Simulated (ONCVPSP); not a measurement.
plutonium, ONCV: configuration errors across variants

Pu, optimised norm-conserving Vanderbilt (ONCV), made with ONCVPSP 4.0.1 (PBE, fully relativistic). Core [Xe] 4f14 5d10, reference 5f6 6s2 6p6 7s1 (charge +1). Waves: 6s+7s: rc 2.20 bohr, ncon 4, nbas 8, qcut 5.2 1/bohr, 2 projectors; 6p: rc 2.00 bohr, ncon 4, nbas 7, qcut 4.5 1/bohr, 1 projector; d scattering state at 0.28 Ha: rc 2.10 bohr, ncon 4, nbas 8, qcut 5 1/bohr, 3 projectors, debl 0.7 Ha; 5f: rc 1.40 bohr, ncon 5, nbas 10, qcut 13.3 1/bohr, 3 projectors, debl 0.7 Ha. Local part: polynomial inside 1.30 bohr (lpopt 5, dvloc0 6 Ha). Core correction: Teter function fitted to the true core (icmod 2), fcfact 0.4.

Open shells are filled in proportion to 2j + 1.

In the d channel the program set the typed energies aside and used 0.050, 0.750, 1.450 Ha (j = l + 1/2; the other j can differ).

All-electron excitation energies from the reference (eV): (1) 5f6 6s2 6p6 7s2 -6.352; (2) 5f6 6s2 6p6 7s0 11.730; (3) 5f5 6s2 6p6 7s0 33.158; (4) 5f7 6s2 6p6 7s0 2.203.

1 further variants failed, have other tests or too few solved ones, and are left out.

A true bound ghost makes a file unfit for plane-wave use even where its test errors are small: the radial tests pick states by their node count and pass the ghost by.

Errors AE − PS in meV (a dash: test not solved or not reliable):

| change | (1) | (2) | (3) | (4) | bound ghosts | GHOST(+) flags above zero |
| --- | --- | --- | --- | --- | --- | --- |
| base | -2.4 | +0.9 | +27 | +10 | d5/2, d3/2 | s, d5/2, d3/2 |
| s: rc 1.8 | -2.7 | +0.6 | +29 | +5.6 | d5/2, d3/2 | s, d5/2, d3/2 |
| s: rc 1.94 | -2.6 | +0.7 | +29 | +7.2 | d5/2, d3/2 | s, d5/2, d3/2 |
| s: rc 2.72 | -2.2 | +0.7 | +28 | +14 | d5/2, d3/2, s | d5/2, d3/2 |
| s: rc 2.98 | -1.9 | +0.6 | +29 | +15 | d5/2, d3/2, s | d5/2, d3/2 |
| s: rc 3.16 | -1.5 | +0.4 | – | +16 | d5/2, d3/2, s | d5/2, d3/2 |

(1) Give the same row for: s: rc 2.42.

Results:

(1) -2.3, +0.9, +27, +13; bound ghosts: d5/2, d3/2; GHOST(+) flags above zero: s, d5/2, d3/2.

Run times: 7 timed runs behind this took 12 s of wall time each, on one thread (processor not recorded).
